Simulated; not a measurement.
Reaction (atomization): `P[SiH2]CCl` → C• + Cl• + 6 H• + P• + Si•

Gas-phase electronic energies from the program, PBE0-D4/def2-TZVP geometries. CBS: MP2 limit from def2 TZ/QZ plus the TZ coupled-cluster correction, frozen cores. This one scheme is used for every species, atoms too. Functionals use def2-TZVPP. HSE06 is defined as in plane-wave codes. Open shells (•) are unrestricted, without spin–orbit coupling. Spin–orbit coupling would lower the free atoms: a little for C, Cl, Si. One conformer a species, not always the lowest.

`P[SiH2]CCl`:

Z-matrix (Å, degrees):
```
Si
C 1 1.889
P 1 2.247 2 114.4
H 1 1.490 2 107.6 3 -120.3
H 1 1.485 2 108.5 3 121.6
Cl 2 1.784 1 110.5 3 -61.5
H 2 1.091 1 111.0 3 179.4
H 2 1.090 1 111.8 3 58.3
H 3 1.420 1 93.1 2 44.3
H 3 1.422 1 93.3 2 -49.6
```

Task: What is ΔE at CCSD(T)/CBS? (An estimate is asked.)

Result: the program gave: +3084.9 kJ/mol.

Task: What do these levels give: revPBE-D4, ωB97X-V, PBE-QIDH, HSE06, MP2/def2-SVP, CCSD/CBS(def2)? (Estimate.)

Result: The calculation gave: revPBE-D4 3056.3, ωB97X-V 3119.8, PBE-QIDH 3054.2, HSE06 3063.0, MP2/def2-SVP 2840.2, CCSD/CBS(def2) 3043.1 kJ/mol.

Largest T1 diagnostic among the species: 0.012.

From r2SCAN to r2SCAN0 (25 % exact exchange), in def2-TZVPP and without D4, ΔE moves by −31.1 kJ/mol: exact exchange takes away binding that semilocal exchange gives to molecules. Leaving LDA and LC-ωPBE aside and taking each functional with its dispersion term where it has one, the values, not all of them listed here, spread over 90.6 kJ/mol, from BHLYP-D4 to ωB97X-V. LDA lies +406.4 kJ/mol from PBE without D4, its usual overbinding.

For atomizations the MP2-based limit and the directly extrapolated one differ by several kJ/mol either way, and by 10 to 25 for some Ge, Se and Sn compounds, so smaller differences from it don't rank the levels.

Wall-clock times of runs on species here (10 atoms): revPBE-D4/def2-TZVPP single point, 3.2 s; PBE-D4/def2-TZVPP single point, 4.2 s; PBE0-D4/def2-TZVPP single point, 5 s; BHLYP-D4/def2-TZVPP single point, 5.5 s; PBE0-D4/def2-TZVP relaxation, 44 s; CCSD(T)/def2-TZVPP single point, 7 min. They ran on 2 threads of Arm Neoverse V1. The hosts were shared with other jobs. The program was a development build.
